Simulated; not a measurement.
A search over several starts for the lowest SCF solution of [Cu(SeMe)2]- (C2H6CuSe2⁻) at the given spin, in a small basis.

```yaml
crystal:
  periodic: [false, false, false]
  atoms:
    - {symbol: Cu, position_ang: [-1.031562, -0.494238, -0.007446]}
    - {symbol: Se, position_ang: [-0.891940, -0.782979, 2.286804]}
    - {symbol: C, position_ang: [0.961173, -1.505594, 2.400350]}
    - {symbol: H, position_ang: [1.028338, -2.478756, 1.896595]}
    - {symbol: H, position_ang: [1.227244, -1.632137, 3.459310]}
    - {symbol: H, position_ang: [1.674829, -0.814651, 1.933358]}
    - {symbol: Se, position_ang: [-1.140011, -0.191111, -2.301810]}
    - {symbol: C, position_ang: [-0.541566, 1.706541, -2.397277]}
    - {symbol: H, position_ang: [-1.262027, 2.365237, -1.894827]}
    - {symbol: H, position_ang: [-0.464767, 2.000714, -3.453616]}
    - {symbol: H, position_ang: [0.440288, 1.826963, -1.921442]}
basis:
  gaussian: {orbitals: def2-SVP}
total_charge: -1
magnetization: {spin_polarized: true, initial_magnetization: 0}
hamiltonian: {xc: pbe0, dispersion: d4}
output: {orbitals: {seedname: orbitals}}
```

```sh
$ dft run in.yaml --threads 4 --pin off --events-out ev --progress --plain --max-ram 4787MiB
```

Shortened log:

```
Functional definition: PBE0
1570 factors; integrals over basis functions are off by at most 1.2e-3 eV
mean field evaluation 1: about -177463.5185 eV, gradient 2.7e1 eV
mean field evaluation 2: about -177460.7346 eV, gradient 3.6e1 eV
mean field evaluation 4: about -177466.8466 eV, gradient 2.8e0 eV
mean field evaluation 8: about -177467.0479 eV, gradient 2.0e-1 eV
mean field evaluation 16: about -177467.0481 eV, gradient 8.0e-5 eV
mean field -177467.04808300 eV, -6521.7937255645 hartree, gradient 7.9e-5 eV, S^2 0.000000; 0 other end points of the search recorded, 0 dependent functions left out
reference -177467.04812243 eV, -6521.7937270135 hartree; 58, 58 occupied and 95, 95 virtual orbitals, 1570 factors
Total energy: -177467.30072584 eV, -6521.8030100178 hartree
```

It took 9.5 s on 4 threads of Arm Neoverse N1 on a shared host, peak host memory 0.85 GiB.
